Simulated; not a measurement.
Results of a calculation; reference values are marked as such.
Fe4+, 22 electrons, occupied as [Ar] 3d4 (the NIST ground configuration).

Level of theory: non-relativistic Kohn-Sham, PBE, spin-polarised, spherical densities, point nucleus; open shells are filled with parallel spins first (a radial shooting solver on a logarithmic mesh with Libxc functionals).

Energy parts (eV):
| part | energy |
|---|---|
| total | -34268.610 |
| kinetic | 34244.620 |
| electron-nucleus | -80230.640 |
| Hartree | 13176.202 |
| exchange-correlation | -1458.792 |

Orbitals (lengths in bohr, moments of r in powers of bohr; <r^-3> diverges for s and p1/2; r(90%) holds 90 % of the orbital's charge):
| orbital | occ. | eigenvalue (eV) | <r^2> | <r^-3> | <r> | r(90%) |
|---|---|---|---|---|---|---|
| 1s up | 1 | -6993.434 | 0.004691 | - | 0.05915 | 0.105 |
| 1s down | 1 | -6993.447 | 0.004691 | - | 0.05915 | 0.105 |
| 2s up | 1 | -868.6919 | 0.08617 | - | 0.2703 | 0.418 |
| 2s down | 1 | -866.2252 | 0.08581 | - | 0.2697 | 0.417 |
| 2p up | 3 | -757.8075 | 0.06896 | 462.3 | 0.2370 | 0.388 |
| 2p down | 3 | -755.9684 | 0.06860 | 464.2 | 0.2364 | 0.387 |
| 3s up | 1 | -152.3193 | 0.7383 | - | 0.8016 | 1.19 |
| 3s down | 1 | -147.0569 | 0.7459 | - | 0.8055 | 1.20 |
| 3p up | 3 | -119.4941 | 0.8053 | 61.49 | 0.8300 | 1.27 |
| 3p down | 3 | -114.3147 | 0.8185 | 60.27 | 0.8363 | 1.28 |
| 3d up | 4 | -65.6612 | 1.018 | 6.422 | 0.9095 | 1.49 |
| 3d down | 0 | -60.6221 | 1.076 | 6.214 | 0.9322 | 1.54 |
| 4s up | 0 | -44.1133 | 4.853 | - | 2.079 | 2.99 |
| 4s down | 0 | -41.9865 | 4.981 | - | 2.105 | 3.03 |
| 4p up | 0 | -36.0007 | 5.952 | 9.322 | 2.298 | 3.32 |

The highest occupied level is 3d up at -65.661 eV. The electron density at the nucleus is 1.192e+04 e/bohr^3. The spin density at the nucleus is -0.959 e/bohr^3 (1s -0.025, 2s -2.061, 3s 1.128), a Fermi contact field of -50.3 T. Spin moment in Bohr magnetons: 4. For comparison, the ionisation energy in NIST's Atomic Spectra Database is 75.0 eV (semi-empirical). In exact Kohn-Sham theory the highest level is minus the ionisation energy, but local and semilocal functionals leave it too shallow, through self-interaction and a potential that decays too fast; potentials with the right tail come closer.

The calculation behind this took 0.14 s of wall time on one thread (processor not recorded).
